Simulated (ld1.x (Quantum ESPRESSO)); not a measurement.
**Scattering properties, TM potential for Bk (Z = 97)**

```json
{
  "Element": "berkelium",
  "Generator": "ld1.x (Quantum ESPRESSO) 7.5",
  "Type": "norm-conserving Troullier–Martins (Kleinman–Bylander form)",
  "Functional": "LDA (PZ)",
  "Relativity": "scalar-relativistic",
  "Frozen core": "[Xe] 4f14 5d10 5f8",
  "Valence charge": "11",
  "Reference configuration": "6s2 6p6 6d1 7s2 7p0",
  "Partial waves": "6s (bound): rc 1.95 bohr; 6d (bound): rc 3.35 bohr; 6p (bound): rc 1.65 bohr",
  "Local potential": "the p channel",
  "Core correction": "a·sin(br)/r model core, default radius (core density twice the valence density)"
}
```

Occupied shells without a wave of their own: 7s. They enter only through the test configuration that unscreens the potential, and ld1.x also counts them in the model core charge.

The phase is arctan(r·u′/u) with u = r·R(r), unwrapped; energies in Ry, scanned from -6 to 5 Ry. A pole is an energy at which the radial function vanishes at the test radius. The pseudo phase is shifted by a multiple of π to meet the all-electron one at the reference energy, and phase errors are pseudo minus all-electron; the curves can meet again beyond the range given. Levels narrower than the energy grid can be missing from the lists of poles. n/a: not evaluated, since a narrow level or a reset projector energy made the automatic matching unsafe.

| channel | radius (bohr) | reference energy (Ry) | poles, all-electron | poles, pseudo | unbroken range about the reference energy with phases within 0.05 rad | phase error 1 Ry above the reference energy (rad) |
| --- | --- | --- | --- | --- | --- | --- |
| s | 3.65 | -4.29 | 0.65 | 0.52, 4.73 | n/a | n/a |
| p | 3.65 | -1.96 | -1.93, 1.87 | -1.93, 1.82 | below 3.5 | -0.000 |
| d | 3.65 | -0.15 | 0.25, 3.79 | 0.24, 3.66 | below 1.5 | -0.003 |

The potential misses its own reference levels by up to 0.3 eV. ld1.x takes every shell without a wave as core, so the model core holds the 7s electrons as well and exchange and correlation see them twice. This cancels in the reference configuration, but the file is broken for other ones, and its errors say nothing about a proper core correction.

Phases in the p channel:

| E (Ry) | all-electron | pseudo |
| --- | --- | --- |
| -6.00 | 1.454 | 1.454 |
| -5.48 | 1.448 | 1.448 |
| -4.96 | 1.441 | 1.441 |
| -4.44 | 1.433 | 1.433 |
| -3.92 | 1.422 | 1.422 |
| -3.40 | 1.408 | 1.408 |
| -2.88 | 1.389 | 1.389 |
| -2.36 | 1.349 | 1.349 |
| -1.84 | -1.700 | -1.700 |
| -1.32 | -1.810 | -1.810 |
| -0.80 | -1.899 | -1.900 |
| -0.28 | -2.115 | -2.118 |
| 0.24 | -3.195 | -3.224 |
| 0.76 | -4.370 | -4.381 |
| 1.28 | -4.606 | -4.612 |
| 1.80 | -4.703 | -4.709 |
| 2.32 | -4.769 | -4.777 |
| 2.84 | -4.836 | -4.849 |
| 3.36 | -4.940 | -4.974 |
| 3.88 | -5.236 | -5.435 |
| 4.40 | -6.883 | -7.242 |
| 4.92 | -7.568 | -7.636 |

Run time: the calculation behind this needed 3.1 s of wall time on one thread (processor not recorded).
